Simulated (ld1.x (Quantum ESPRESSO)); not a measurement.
Building the PAW potential for zirconium (Zr) (PBE, scalar-relativistic).

* Element: zirconium (Zr)
* Generator: ld1.x (Quantum ESPRESSO) 7.5
* Type: PAW
* Functional: PBE
* Relativity: scalar-relativistic
* Frozen core: [Ar] 3d10
* Valence charge: 12
* Reference configuration: 4s2 4p6 4d2 5s2 5p0
* Partial waves: 4s (bound): rcut 1.85, rcutus 1.95 bohr; 5s (bound): rcut 1.85, rcutus 1.95 bohr; 4p (bound): rcut 1.80, rcutus 2.15 bohr; 5p (bound, empty): rcut 1.80, rcutus 2.15 bohr; 4d (bound): rcut 2.20, rcutus 2.95 bohr; 4d channel at 0.3 Ry: rcut 2.20, rcutus 2.95 bohr
* Local potential: all-electron potential smoothed inside 2.00 bohr (lloc = -1)
* Core correction: Bessel-smoothed model core inside 1.05 bohr
* Augmentation charge: BESSEL, radius 2.05 bohr

All-electron outer shells of the reference configuration (PBE, scalar-relativistic, ld1.x):

```csv
shell,level (eV),outermost node (bohr),outermost maximum (bohr)
3p,-317.66,0.18,0.40
3d,-174.71,–,0.35
4s,-54.50,0.55,1.08
4p,-32.46,0.56,1.17
5s,-4.44,1.47,3.15
4d,-3.60,0.58,1.59
5p,-1.47,1.70,4.15
```

Results:

- Configuration tests: test run stopped at test 3 of 7 (negative rho)
- Lowest eigenvalue of the overlap operator: -0.92 (p channel); it is negative, so in a basis up to 400 Ry S is not positive definite and the file is unfit for use

The ghost test of this file was not conclusive. Its overlap operator is not positive definite in a basis up to 400 Ry (lowest eigenvalue p -0.92), so the file is unfit for use: the generalised eigenproblem breaks down once the basis is large enough, and its test numbers describe a broken file.

Generation and tests took about 2.9 s on one core of a shared server CPU.
